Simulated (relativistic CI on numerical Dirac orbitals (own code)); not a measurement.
# Inner-shell lines of Mt97+

Computed by Dirac-Coulomb-Breit CI, separate exchange-only KLI orbitals for each configuration, model QED, unscaled Slater integrals (own radial code, finite nucleus).

CI space (outside the closed core 1s2 2p6): 2s²3s², 2s3s²3p, 2s3s²4p, 2s²3s3p, 2s3s3p², 2s3s3p4p. Levels of other configurations are missing.

The table holds the strongest lines. The upper levels have an inner-shell vacancy. Auger decay, open to those above the ionisation limit, is not computed, and radiative decays to configurations outside the model are missing too. Absolute energies can be off by a few tenths of a per cent, so close lines can change order. LS names give the leading component, which can be well under half, for lower levels too. Brackets number the levels in order of energy.

| λ (Å) | Upper | Lower | A (s⁻¹) | gA (s⁻¹) |
| --- | --- | --- | --- | --- |
| 0.444357 | 2s3s3p² ⁵P2 [12] | 2s²3s3p ³P°2 [4] | 1.35e+15 | 6.77e+15 |
| 0.444309 | 2s3s3p² ³D2 [15] | 2s²3s3p ¹P°1 [5] | 1.07e+15 | 5.34e+15 |
| 0.444297 | 2s3s3p² ⁵P1 [8] | 2s²3s3p ³P°1 [3] | 2.94e+15 | 8.82e+15 |
| 0.443909 | 2s3s3p² ³D3 [13] | 2s²3s3p ³P°2 [4] | 2.95e+15 | 2.07e+16 |
| 0.443879 | 2s3s²3p ³P°1 [6] | 2s²3s² ¹S0 [1] | 2.98e+15 | 8.94e+15 |
| 0.443869 | 2s3s3p² ¹P1 [17] | 2s²3s3p ¹P°1 [5] | 2.55e+15 | 7.65e+15 |
| 0.44384 | 2s3s3p² ⁵P1 [8] | 2s²3s3p ³P°0 [2] | 1.49e+15 | 4.46e+15 |
| 0.443761 | 2s3s3p² ³P1 [14] | 2s²3s3p ³P°2 [4] | 2.27e+15 | 6.81e+15 |
| 0.443306 | 2s3s3p² ³D2 [15] | 2s²3s3p ³P°2 [4] | 1.11e+15 | 5.56e+15 |
| 0.443238 | 2s3s3p² ¹D2 [19] | 2s²3s3p ¹P°1 [5] | 1.79e+15 | 8.96e+15 |
| 0.443077 | 2s3s3p² ³P0 [9] | 2s²3s3p ³P°1 [3] | 4.24e+15 | 4.24e+15 |
| 0.405727 | 2s3s3p² ³D2 [15] | 2s²3s3p ³P°1 [3] | 1.44e+15 | 7.22e+15 |
| 0.405727 | 2s3s3p² ³P1 [14] | 2s²3s3p ³P°0 [2] | 1.24e+15 | 3.73e+15 |
| 0.40536 | 2s3s3p² ¹P1 [17] | 2s²3s3p ³P°1 [3] | 1.22e+15 | 3.65e+15 |
| 0.405305 | 2s3s²3p ¹P°1 [11] | 2s²3s² ¹S0 [1] | 1.69e+15 | 5.08e+15 |
| 0.40528 | 2s3s3p² ¹P1 [23] | 2s²3s3p ¹P°1 [5] | 2.16e+15 | 6.48e+15 |
| 0.405122 | 2s3s3p² ³P2 [21] | 2s²3s3p ³P°2 [4] | 2.18e+15 | 1.09e+16 |
| 0.339506 | 2s3s3p4p ³D2 [30] | 2s²3s3p ³P°1 [3] | 1.04e+15 | 5.18e+15 |
| 0.339009 | 2s3s3p4p ³D3 [45] | 2s²3s3p ³P°2 [4] | 1.08e+15 | 7.53e+15 |
| 0.338537 | 2s3s3p4p ³D2 [51] | 2s²3s3p ¹P°1 [5] | 7.98e+14 | 3.99e+15 |

Run time: the run behind this took 0.92 s (wall time) on one thread (processor not recorded).
